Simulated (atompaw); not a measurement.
## Logarithmic derivatives: technetium (Tc), PAW (atompaw)

```
Element                 : Tc (Z = 43)
Generator               : atompaw 4.2.0.5
Type                    : PAW
Functional              : PBE
Relativity              : scalar-relativistic
Frozen core             : [Ar] 3d10
Valence charge          : 15
Reference configuration : 4s2 4p6 4d5 5s1.5 5p0.5
Partial waves           : 4s (bound): rc 1.70 bohr; 5s (bound): rc 1.70 bohr; 4p (bound): rc 1.30 bohr; 5p (bound): rc 1.70 bohr; 4d (bound): rc 1.70 bohr; 4d channel at 1 Ry: rc 1.70 bohr
Local potential         : troulliermartins scheme with l = 3 at 1 Ry, radius 1.20 bohr
Core correction         : smooth core density matched at 0.95 bohr
Augmentation charge     : gaussian compensation charge, radius 1.55 bohr; PAW radius 1.70 bohr; waves and projectors: custom polynom gramschmidtortho
```

The phase is arctan(r·u′/u) with u = r·R(r), unwrapped; energies in Ry, scanned from -7 to 5 Ry. A pole is an energy at which the radial function vanishes at the test radius. The pseudo phase is shifted by a multiple of π to meet the all-electron one at the reference energy, and phase errors are pseudo minus all-electron; the curves can meet again beyond the range given. Levels narrower than the energy grid can be missing from the lists of poles.

**Question.** For each channel, where are the poles, and over which energies does the pseudopotential scatter like the atom?

**Answer.**

```
channel  radius (bohr)  reference energy (Ry)  poles, all-electron  poles, pseudo  unbroken range about the reference energy with phases within 0.05 rad  phase error 1 Ry above the reference energy (rad)
      s           1.71                  -0.41                -4.56    -4.56, 3.06                                                              below 2.8                                             -0.000
      p           1.71                  -0.13                -2.05          -2.05                                                              below 3.7                                             -0.000
      d           1.71                  -0.54                 2.02           2.02                                                        the whole range                                             +0.000
```

Phases in the p channel:

| E (Ry) | all-electron | pseudo |
| --- | --- | --- |
| -7.00 | 1.250 | 1.249 |
| -6.76 | 1.235 | 1.233 |
| -6.52 | 1.217 | 1.215 |
| -6.28 | 1.195 | 1.194 |
| -6.04 | 1.169 | 1.168 |
| -5.80 | 1.137 | 1.136 |
| -5.56 | 1.096 | 1.095 |
| -5.32 | 1.042 | 1.041 |
| -5.08 | 0.967 | 0.966 |
| -4.84 | 0.858 | 0.856 |
| -4.60 | 0.686 | 0.684 |
| -4.36 | 0.403 | 0.401 |
| -4.12 | -0.040 | -0.042 |
| -3.88 | -0.548 | -0.548 |
| -3.64 | -0.926 | -0.926 |
| -3.40 | -1.157 | -1.157 |
| -3.16 | -1.300 | -1.300 |
| -2.92 | -1.394 | -1.394 |
| -2.68 | -1.461 | -1.461 |
| -2.44 | -1.511 | -1.511 |
| -2.20 | -1.550 | -1.550 |
| -1.96 | -1.582 | -1.582 |
| -1.72 | -1.608 | -1.609 |
| -1.48 | -1.631 | -1.631 |
| -1.24 | -1.652 | -1.652 |
| -1.00 | -1.670 | -1.670 |
| -0.76 | -1.687 | -1.687 |
| -0.52 | -1.703 | -1.703 |
| -0.28 | -1.719 | -1.719 |
| -0.04 | -1.734 | -1.734 |
| 0.20 | -1.748 | -1.748 |
| 0.44 | -1.763 | -1.763 |
| 0.68 | -1.778 | -1.778 |
| 0.92 | -1.794 | -1.794 |
| 1.16 | -1.810 | -1.810 |
| 1.40 | -1.827 | -1.827 |
| 1.64 | -1.844 | -1.846 |
| 1.88 | -1.864 | -1.866 |
| 2.12 | -1.885 | -1.888 |
| 2.36 | -1.908 | -1.913 |
| 2.60 | -1.933 | -1.942 |
| 2.84 | -1.962 | -1.974 |
| 3.08 | -1.995 | -2.013 |
| 3.32 | -2.033 | -2.059 |
| 3.56 | -2.077 | -2.116 |
| 3.80 | -2.129 | -2.188 |
| 4.04 | -2.191 | -2.282 |
| 4.28 | -2.267 | -2.409 |
| 4.52 | -2.360 | -2.582 |
| 4.76 | -2.476 | -2.821 |
| 5.00 | -2.619 | -3.131 |

The atompaw run behind this took 3.9 s of wall time on one thread (processor not recorded).
